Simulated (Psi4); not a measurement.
CH3, charge +1, singlet, geometry from GFN2-xTB (a state made from the parent by changing its charge); TPSS/6-31G** (Psi4).

Input for Psi4:
```
memory 2 GB

molecule {
1 1
  C     0.00000000    0.00000000    0.00000000
  H    -0.02919909    1.10223453   -0.00753304
  H     0.96917603   -0.52580274    0.00772045
  H    -0.93997694   -0.57643180   -0.00018741
}

set basis 6-31g**
set dft_spherical_points 110

energy('tpss')
print_variables()
```

Predict the main parts of the log of this Psi4 run.


```
   => Loading Basis Set <=

    Name: 6-31G**
    Role: ORBITAL
    Keyword: BASIS

         ---------------------------------------------------------
                                   SCF
               by Justin Turney, Rob Parrish, Andy Simmonett
                          and Daniel G. A. Smith
                              RKS Reference
         ---------------------------------------------------------

  ==> Geometry <==

    Molecular point group: c2v
    Full point group: D3h

    Geometry (in Angstrom), charge = 1, multiplicity = 1:

       Center              X                  Y                   Z               Mass
    ------------   -----------------  -----------------  -----------------  -----------------
         C           -0.000000000000     0.000000000000     0.000000000671    12.000000000000
         H            0.000000000000     0.000000000000     1.102646949006     1.007825032230
         H            0.954920271387     0.000000000000    -0.551323478495     1.007825032230
         H           -0.954920271387    -0.000000000000    -0.551323478495     1.007825032230

  Running in c2v symmetry.

  Rotational constants: A =      9.17164  B =      9.17164  C =      4.58582 [cm^-1]
  Rotational constants: A = 274958.93500  B = 274958.93490  C = 137479.46748 [MHz]
  Nuclear repulsion =    9.469714301794577

  Charge       = 1
  Multiplicity = 1
  Electrons    = 8
  Nalpha       = 4
  Nbeta        = 4

  ==> Algorithm <==

  SCF Algorithm Type is DF.
  DIIS enabled.
  MOM disabled.
  Fractional occupation disabled.
  Guess Type is SAD.
  Energy threshold   = 1.00e-06
  Density threshold  = 1.00e-06
  Integral threshold = 1.00e-12

  ==> Primary Basis <==

  Basis Set: 6-31G**
    Blend: 6-31G**
    Number of shells: 15
    Number of basis functions: 30
    Number of Cartesian functions: 30
    Spherical Harmonics?: false
    Max angular momentum: 2

  ==> DFT Potential <==

   => LibXC <=

    Version 7.1.2
    S. Lehtola, C. Steigemann, M. J. T. Oliveira, and M. A. L. Marques,  SoftwareX 7, 1–5 (2018) (10.1016/j.softx.2017.11.002)

   => Composite Functional: TPSS <=

    TPSS Meta-GGA XC Functional

    J. Tao, et al., Phys. Rev. Lett., 91, 146401, 2003

    Deriv               =              1
    GGA                 =           TRUE
    Meta                =           TRUE

    Exchange Hybrid     =          FALSE
    MP2 Hybrid          =          FALSE

   => Exchange Functionals <=

    1.0000   XC_MGGA_X_TPSS

[...]
   @DF-RKS iter   1:   -39.48501850106715   -6.73210e-02   5.75612e-03 DIIS/ADIIS
   @DF-RKS iter   2:   -39.48659352027045   -1.57502e-03   4.51939e-03 DIIS/ADIIS
   @DF-RKS iter   3:   -39.49015808101528   -3.56456e-03   2.79863e-04 DIIS/ADIIS
   @DF-RKS iter   4:   -39.49017221216194   -1.41311e-05   1.08864e-05 DIIS
   @DF-RKS iter   5:   -39.49017223250838   -2.03464e-08   3.77789e-07 DIIS
  Energy and wave function converged.

  ==> Post-Iterations <==

   Electrons on quadrature grid:
      Ntotal   =    8.0001103316 ; deviation = 1.103e-04

    Orbital Energies [Eh]
    ---------------------

    Doubly Occupied:

[...]
       1B1    -0.740469

    Virtual:

[...]
    Final Occupation by Irrep:
             A1    A2    B1    B2
    DOCC [     3,    0,    1,    0 ]
    NA   [     3,    0,    1,    0 ]
    NB   [     3,    0,    1,    0 ]

  @DF-RKS Final Energy:   -39.49017223250838

   => Energetics <=

    Nuclear Repulsion Energy =              9.4697143017945766
    One-Electron Energy =                 -67.7895191867456646
    Two-Electron Energy =                  24.9979657100972723
    DFT Exchange-Correlation Energy =      -6.1683330576545572
    Empirical Dispersion Energy =           0.0000000000000000
    VV10 Nonlocal Energy =                  0.0000000000000000
    Total Energy =                        -39.4901722325083782

Computation Completed

Properties will be evaluated at   0.000000,   0.000000,   0.000000 [a0]

Properties computed using the SCF density matrix

 Multipole Moments:

 ------------------------------------------------------------------------------------
     Multipole            Electronic (a.u.)      Nuclear  (a.u.)        Total (a.u.)
 ------------------------------------------------------------------------------------

 L = 1.  Multiply by 2.5417464519 to convert [e a0] to [Debye]
 Dipole X            :          0.0000000            0.0000000            0.0000000
 Dipole Y            :          0.0000000            0.0000000            0.0000000
 Dipole Z            :          0.0003273           -0.0000000            0.0003273
 Magnitude           :                                                    0.0003273

 ------------------------------------------------------------------------------------

  Variable Map:
  ----------------------------------------------------------------------------
[...]
  Array Variable Map:
  ----------------------------------------------------------------------------
[...]
[...]
```
